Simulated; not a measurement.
`CC[CH](O)[AlH2]` + `C/N=C\[Se]C` → `C/N=C\[Se][AlH2]` + `CCC(C)O`  (formal exchange of groups at the Al–C bond)

Isolated molecules relaxed with PBE0-D4/def2-TZVP; ΔE leaves out vibrations. CCSD(T)/CBS adds triple-zeta CCSD(T) − MP2 to the extrapolated MP2 energy (def2 sets, frozen cores). Double bonds are as drawn, so ΔE can hold a change between cis and trans. For Se outer-core shells are correlated without core-valence functions, which leaves a few kJ/mol of doubt a bond. Scalar relativity is left out up to krypton. Each species was taken in one conformer, which may not be the lowest.

```
           species  SCS-MP2/def2-QZVPP energy (Eh)
 `CC[CH](O)[AlH2]`                      -436.61319
     `C/N=C\[Se]C`                     -2573.34840
`C/N=C\[Se][AlH2]`                     -2776.73987
         `CCC(C)O`                      -233.28262
```

Question: Work out ΔE.

Answer: ΔE = (-2776.73987) + (-233.28262) − (-436.61319) − (-2573.34840) = -0.06090 Eh = -159.9 kJ/mol. CCSD(T)/CBS gives -163.0 kJ/mol.

Largest T1 diagnostic among the species: 0.013.

From PBE to PBE0 (25 % exact exchange), in def2-TZVPP and without D4, ΔE moves by −7.7 kJ/mol. In def2-TZVPP, CCSD(T) changes the Hartree–Fock value by +10.5 kJ/mol (the triples alone add +0.8 kJ/mol) and MP2 changes it by +9.3 kJ/mol.

Wall times of runs on species here (11 to 15 atoms): PBE0-D4/def2-TZVPP single point (4 runs), 1.4 to 3.9 s each; CCSD(T)/def2-TZVPP single point (4 runs), 1.7 to 4.8 min each. They ran on 4 threads of various AMD EPYC, Arm Neoverse and Intel Xeon processors. The hosts were shared, so the times are rough. The program was a development build.
